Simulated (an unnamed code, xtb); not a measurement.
One start relaxed at several levels (xtb for GFN2-xTB, else the unnamed code in def2-TZVP; correlated levels with the program's default frozen cores; the unnamed code runs restricted): [ScH2]+, start shape: linear.

```xyz
3

Sc     0.0000     0.0000     0.0000
H      0.6511     1.3801     1.4526
H     -0.6511    -1.3801    -1.4526
```
Charge +1, spin multiplicity 1.

The start has about D∞h symmetry, which a relaxation tends to keep; saddle points are then followed down their imaginary modes, and whether a run stops on one can hang on numerical noise. Bonds are judged by distance (1.2 times the sum of covalent radii, 1.32 for bridging hydrogen, 1.5 where pieces are held stiffly; atoms across a flat four-ring of two O, N, S or halogen bridges, and doubly bridged s-block atoms, are not joined).

| level | first stationary point | lowering from it (kcal/mol) | final structure | point group | Sc–H bonds (Å) | lowest mode (cm⁻¹) | rough cost (core-s, shared machine) |
|---|---|---|---|---|---|---|---|
| GFN2-xTB | minimum | 0.0 | same bonds, linear | D∞h | 2.049 | 642 | - |
| HF | saddle of order 2, 702i, 702i cm⁻¹ | 14.7 | same bonds, bent, 114° | C2v | 1.750 | 574 | 30 |
| r2SCAN | saddle of order 2, 1839i, 1839i cm⁻¹ | 32.4 | same bonds, bent, 109° | C2v | 1.731 | 509 | 100 |
| MP2 | saddle of order 2, 873i, 873i cm⁻¹ | 21.5 | same bonds, bent, 108° | C2v | 1.728 | 527 | 50 |
| CCSD(T) | saddle of order 2, 955i, 955i cm⁻¹ | 22.6 | same bonds, bent, 107° | C2v | 1.742 | 512 | 200 |

MP2, CCSD(T): Frozen core orbitals: 5, fewer than the noble-gas cores hold.
